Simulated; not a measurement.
A nudged elastic band was laid between two geometries of C2H8Ge + H2 (13 atoms, charge 0, multiplicity 1).

The calculation used RKS B3LYP-D4/def2-mTZVP.

- movable images: 7
- climbing image: yes
- spring: 5.0 eV/Å²
- optimiser: quadratic models (default)
- start path: through a guess of the saddle point
- force threshold: 0.03 eV/Å
- iteration limit: 60
- end points: relaxed

Image 0:

```xyz
13
Properties=species:S:1:pos:R:3
Ge -0.507 -0.788 0.383
C -0.106 0.755 1.542
H 0.709 -1.745 0.355
H -1.708 -1.574 0.959
C -0.923 -0.191 -1.449
H 2.925 0.624 -0.966
H 2.707 -0.037 -0.708
H 0.749 1.311 1.157
H -0.961 1.431 1.587
H 0.126 0.432 2.557
H -0.078 0.349 -1.876
H -1.788 0.473 -1.447
H -1.147 -1.040 -2.095
```

Image 8:

```xyz
13
Properties=species:S:1:pos:R:3
Ge -0.070 -1.694 -0.326
C 0.707 1.732 1.459
H -0.323 -3.132 -0.826
H -0.692 -1.550 1.078
C -0.861 -0.390 -1.571
H 1.335 1.563 0.584
H 1.453 -1.480 -0.210
H 1.069 2.604 2.002
H -0.321 1.904 1.142
H 0.745 0.857 2.107
H -0.675 0.627 -1.229
H -1.938 -0.537 -1.645
H -0.430 -0.503 -2.566
```

Problem. Which bonds break or form, and what moves?

Solution. Bonds broken: Ge1–C2, H6–H7. Bonds formed: Ge1–H7, C2–H6. C2H8Ge + H2 becomes CH4 + CH6Ge.

Problem. Give the energies along the band, and the barrier.

Solution. The forces met the threshold. The highest image is number 4 of 0 to 8, 333.2 kJ/mol above the first end and 380.8 kJ/mol above the last; the last end lies 47.6 kJ/mol below the first. The profile has 2 maxima (images 1, 4) with wells between them (image 2): this band takes more than one step, which may be the mechanism or a detour left from its start path. Neighbouring images differ by up to 3.3 eV, so the band resolves the path poorly. A vibrational analysis at the climbing image gives one clearly imaginary mode, 1931i cm⁻¹: a first-order saddle point. The orbitals stay closed-shell, which can raise the energy where a bond breaks towards radicals; this wasn't checked here.

| image | path coordinate (Å) | energy (kJ/mol) | Ge1–C2 (Å) | H6–H7 (Å) | Ge1–H7 (Å) |
| --- | --- | --- | --- | --- | --- |
| 0 | 0.00 | 0.0 | 1.97 | 0.74 | 3.48 |
| 1 | 1.70 | 4.0 | 1.97 | 0.74 | 3.47 |
| 2 | 3.41 | 0.5 | 1.97 | 0.74 | 3.74 |
| 3 | 5.11 | 17.5 | 1.99 | 0.74 | 3.00 |
| 4 | 6.82 | 333.2 | 2.33 | 1.16 | 1.94 |
| 5 | 7.97 | 54.0 | 2.96 | 1.63 | 1.57 |
| 6 | 9.12 | -35.9 | 3.52 | 2.10 | 1.54 |
| 7 | 10.27 | -46.5 | 3.93 | 2.75 | 1.54 |
| 8 | 11.42 | -47.6 | 3.94 | 3.15 | 1.54 |

Problem. What is the geometry of the highest image?

Solution. 
```xyz
13
Properties=species:S:1:pos:R:3
Ge -0.135 -0.768 0.039
C 0.559 0.925 1.486
H 0.614 -2.082 0.316
H -1.389 -0.780 1.006
C -0.887 -0.341 -1.724
H 1.146 0.408 0.342
H 1.554 -0.084 -0.623
H 1.459 1.550 1.528
H -0.309 1.575 1.375
H 0.496 0.345 2.404
H -1.017 0.738 -1.806
H -1.867 -0.813 -1.822
H -0.224 -0.672 -2.520
```

The band took 25 iterations and roughly 27 core-minutes.

The run took 14 min on 2 threads of Arm Neoverse N1, on a shared host, peak memory 0.26 GiB.
